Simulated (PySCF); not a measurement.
Electron correlation in Th³⁺ (thorium, charge +3)

[Rn] 5f1, 2F determinant. Computed with PySCF 2.14 in cc-pVDZ-X2C, with scalar relativity by spin-free X2C-1e. Frozen: [Xe] 4f14 5d10; 9 electrons correlated.

MP2 pair energies summed by pair of shells (mhartree):

| pair | energy | share (%) |
| --- | --- | --- |
| 6p-6p | -102.26 | 61.3 |
| 5f-6p | -29.07 | 17.4 |
| 6s-6p | -27.16 | 16.3 |
| 6s-6s | -4.57 | 2.7 |
| 5f-6s | -3.63 | 2.2 |

Total MP2 correlation energy: -166.70 mhartree.

Same-spin part -42.17 and opposite-spin part -124.52 mhartree; SCS-MP2 scales them by 1/3 and 6/5 to -163.49 mhartree.
